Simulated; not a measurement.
`C[SiH2][SiH](F)F` + H₂O → `O[SiH](F)F` + `C[SiH3]` at 400 K and 1 bar (formal hydrolysis of the Si–Si bond).

Computed with an electronic-structure code on PBE0-D4/def2-TZVP structures; ΔE is electronic, products minus reactants. CBS: MP2 limit from def2 TZ/QZ plus the TZ coupled-cluster correction, frozen cores. This one scheme is used for every species. Each species was taken in one conformer, which may not be the lowest.

| species | CCSD(T)/CBS energy (Eh) | H − E (kJ/mol) | S (J/(mol·K)) |
| --- | --- | --- | --- |
| `C[SiH2][SiH](F)F` | -819.54558 | 217.4 | 410.4 |
| H₂O | -76.37941 | 69.8 | 198.6 |
| `O[SiH](F)F` | -565.23707 | 100.0 | 320.8 |
| `C[SiH3]` | -330.73916 | 180.8 | 277.1 |

H − E and S are ideal-gas, rigid-rotor, harmonic terms from PBE0-D4/def2-TZVP, for one conformer and one mirror image of each species. 1 Eh = 2625.50 kJ/mol, R = 8.31446 J/(mol·K).

Task: By hand: ΔE, ΔH, ΔS and ΔG.

Result: ΔE = (-565.23707) + (-330.73916) − (-819.54558) − (-76.37941) = -0.05124 Eh = -134.5 kJ/mol. Δ(H − E) = 100.0 + 180.8 − 217.4 − 69.8 = -6.4, so ΔH = -140.9 kJ/mol. ΔS = 320.8 + 277.1 − 410.4 − 198.6 = -11.1 J/(mol·K). ΔG = -140.9 − 400 × (-11.1)/1000 = -136.5 kJ/mol.

Task: By hand: the equilibrium constant, and the temperature at which ΔG would vanish if ΔH and ΔS stayed fixed.

Result: log₁₀ K = −ΔG/(RT ln 10) = 17.8. ΔG = 0 at ΔH/ΔS = 12694 K, far beyond where these terms or the molecules hold.

The number of gas molecules stays the same, so ΔS is small and ΔH decides. A doubt of 5 kJ/mol in ΔE shifts log₁₀ K by 0.7 here. Other conformers and mirror images would add mixing entropy, several J/(mol·K) or more a flexible species. Modes under 60 cm⁻¹, often nearly free rotors, make the harmonic entropy too high. These are equilibria of isolated gas molecules and say nothing of rates. Largest T1 diagnostic: 0.012 (customary marks: 0.02 for closed shells, 0.045 for open ones).

Wall times of runs on species here (3 to 11 atoms): PBE0-D4/def2-TZVP relaxation (4 runs), 0.8 to 17 s each; PBE0-D4/def2-TZVP vibrational analysis (4 runs), 0.8 to 64 s each. They ran on 2 to 4 threads of AMD EPYC 9R45 or Arm Neoverse V2 (where recorded). Some hosts were shared with other jobs. The program was a development build.
